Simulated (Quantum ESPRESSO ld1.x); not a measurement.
Cf LXXXII, 17 electrons, occupied as [Ne] 3s2 3p5. All-electron calculation, Dirac Kohn-Sham, LDA (Slater exchange, VWN5 correlation), spin-unpolarised, spherical densities, point nucleus; open shells fill j = l - 1/2 first. Program: ld1.x of Quantum ESPRESSO 7.5.

Unscreened Slater integrals over Kohn-Sham orbitals (cm^-1). Large and small components are both included.

\begin{tabular}{lr}
integral & value \\ \hline
F0(3p3/2,3p3/2) & 1476800 \\
F2(3p3/2,3p3/2) & 725520 \\
F0(3p3/2,3p1/2) & 1569600 \\
G2(3p3/2,3p1/2) & 704540 \\
F0(3p3/2,3s1/2) & 1516800 \\
G1(3p3/2,3s1/2) & 964460 \\
F0(3p3/2,2p3/2) & 1957000 \\
F2(3p3/2,2p3/2) & 525600 \\
G0(3p3/2,2p3/2) & 215150 \\
G2(3p3/2,2p3/2) & 234830 \\
F0(3p3/2,2p1/2) & 2049900 \\
G2(3p3/2,2p1/2) & 227260 \\
F0(3p1/2,3p1/2) & 1693000 \\
F0(3p1/2,3s1/2) & 1621300 \\
G1(3p1/2,3s1/2) & 973600 \\
F0(3p1/2,2p3/2) & 2184300 \\
G2(3p1/2,2p3/2) & 248260 \\
F0(3p1/2,2p1/2) & 2313500 \\
G0(3p1/2,2p1/2) & 296560 \\
F0(3s1/2,3s1/2) & 1565700 \\
F0(3s1/2,2p3/2) & 2029300 \\
G1(3s1/2,2p3/2) & 214350 \\
F0(3s1/2,2p1/2) & 2126800 \\
G1(3s1/2,2p1/2) & 217810 \\
F0(2p3/2,2p3/2) & 3883100 \\
F2(2p3/2,2p3/2) & 1841400 \\
F0(2p3/2,2p1/2) & 4307300 \\
G2(2p3/2,2p1/2) & 1718900 \\
F0(2p1/2,2p1/2) & 4972900 \\
\end{tabular}

Cost: the calculation behind this took 0.59 s of wall time on one thread (processor not recorded).
